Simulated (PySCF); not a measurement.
C$_{4}$H$_{8}$O$_{2}$, charge -1, doublet, at the geometry of the source list (a state made from the parent by changing its charge; the spin is typed, not shown lowest) (in this run its highest filled SCF level lies above zero, so its values depend strongly on the basis, on diffuse functions most of all); MP2/STO-3G (PySCF).

A correct input:

Here is a job for PySCF.
```python
from pyscf import gto, scf, mp

mol = gto.M(
    atom='''
C     1.24640000    0.54760000   -0.01630000
C     0.93500000   -0.84780000    0.51060000
O    -0.15730000   -1.43340000   -0.17640000
C    -1.08080000   -0.48080000   -0.67410000
C    -1.10060000    0.78100000    0.17980000
O     0.15730000    1.43340000    0.17640000
H     2.09660000    0.97920000    0.51690000
H     1.49450000    0.48700000   -1.08620000
H     1.78830000   -1.51380000    0.36340000
H     0.71310000   -0.79080000    1.58640000
H    -0.82360000   -0.21660000   -1.71040000
H    -2.06030000   -0.96450000   -0.66840000
H    -1.82470000    1.49920000   -0.21200000
H    -1.38400000    0.52040000    1.21010000
''',
    basis='sto-3g',
    charge=-1,
    spin=1,
    verbose=5,
)

mf = scf.UHF(mol)
mf.kernel()

pt = mp.MP2(mf)
pt.kernel()
print('E(MP2) = %.10f' % pt.e_tot)
```

It converges to -301.78796 Eh.

Edit:
```diff
 mf = scf.UHF(mol)
-mf.kernel()
```

**Question.** What happens when this is run?

**Answer.** The SCF wasn't run ahead of the correlated step. The program accepts it and gives the same energy as the correct input, -301.78796 Eh, so here the slip does no harm.

Edit:
```diff
-mf = scf.UHF(mol)
+mf = scf.RHF(mol)
 mf.kernel()
```

**Question.** Predict the outcome of the edited job.

**Answer.** A restricted method was typed for an open shell. The run ends without an error, but with the result of another method (restricted open-shell): -301.78522 Eh against -301.78796 Eh for the correct input (1.72 kcal/mol). Signs: <S^2> 0.75 in place of 0.76; MP2 correlation energy -0.2898 Eh in place of -0.2873 Eh.
